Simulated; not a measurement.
CH5Cl2FSSi2, SMILES `C[Si@H](Cl)S[Si@H](F)Cl`, relaxed with RKS PBE0-D4/def2-TZVP in the Gaussian-basis code of the program from a GFN2-xTB geometry. The force threshold is 0.005 eV/Å; the program also tests the step.

Charge 0, multiplicity 1.

Start:

```xyz
12

C    -1.581    0.638    0.826
Si    0.258    1.080    0.892
Cl    0.725    2.353   -0.599
S     1.478   -0.723    0.742
Si    1.178   -1.406   -1.253
F    -0.409   -1.392   -1.548
Cl    1.805   -3.284   -1.421
H    -2.200    1.518    0.972
H    -1.836   -0.082    1.598
H    -1.849    0.201   -0.133
H     0.715    1.605    2.168
H     1.715   -0.507   -2.244
```

Task: By how much does the energy fall, and how many steps does the optimiser take? (Best estimate.)

Result: the program gave: 0.15 eV, in 19 steps, 2 of them rejected.

Task: Which bonds change most? (Estimate.)

Result: Computed: Si5–Cl7 from 1.987 to 2.033 Å; Si2–Cl3 from 2.015 to 2.059 Å; C1–Si2 from 1.893 to 1.849 Å; Si2–S4 from 2.182 to 2.146 Å.

Task: Give the relaxed structure. (Estimate.)

Result: The calculation gave: 
```xyz
12

C    -1.591    0.628    0.882
Si    0.224    0.976    0.866
Cl    0.659    2.191   -0.738
S     1.405   -0.814    0.781
Si    1.161   -1.329   -1.250
F    -0.374   -1.252   -1.665
Cl    1.786   -3.252   -1.457
H    -2.151    1.562    0.969
H    -1.838   -0.012    1.733
H    -1.891    0.120   -0.036
H     0.693    1.658    2.093
H     1.916   -0.477   -2.179
```

Wall time of a run on this molecule (12 atoms): PBE0-D4/def2-TZVP relaxation, 42 s. It ran on one NVIDIA H100 GPU, with 2 threads of AMD EPYC 7R13. The host and GPU were shared with other jobs. The program was a development build.
